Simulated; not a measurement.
Coupled-cluster diagnostics for BC7 (the lowest doublet isomer of a short search).

Geometry of the doublet (PBE-D4/def2-SVP):

```tsv
atom	x (Å)	y (Å)	z (Å)
B1	-0.242	-0.960	1.105
C2	0.336	1.944	-0.254
C3	-0.348	-2.064	0.152
C4	0.131	1.219	0.880
C5	0.097	-0.214	-1.703
C6	0.245	0.963	-1.145
C7	-0.134	-1.206	-0.813
C8	-0.086	0.317	1.780
```

Correlated methods freeze 8 core orbitals. In CCSD on the charge 0 doublet the largest single amplitude is 0.21, so its Hartree–Fock determinant may place the open shell otherwise than the density functionals do. The structure comes from a short search, and lower isomers may exist.

**Question.** Estimate the CCSD(T) correlation energy, the shares of MP2 and (T), T1 and the reference's ⟨S²⟩ for: charge 0, doublet, own geometry in def2-SVP; and the rough time on 4 threads of Arm Neoverse V2 on a shared host.

**Answer.** 
```json
{"state": "charge 0, doublet, own geometry", "basis": "def2-SVP", "correlation (eV)": "-26.936", "MP2 share (%)": "89.2", "(T) share (%)": "6.4", "T1": "0.047", "⟨S²⟩ (pure)": "1.23 (0.75)", "wall time": "31 s", "remarks": "large T1 (0.047), spin-contaminated (⟨S²⟩ 1.23)"}
```
Customary marks for T1 are 0.02 (closed shells), 0.045 (open shells) and about 0.05 (3d metals). T1 exceeds 0.02 in 1 of 1 rows and 0.045 in 1; the higher it lies, the less the single-reference result can be trusted.
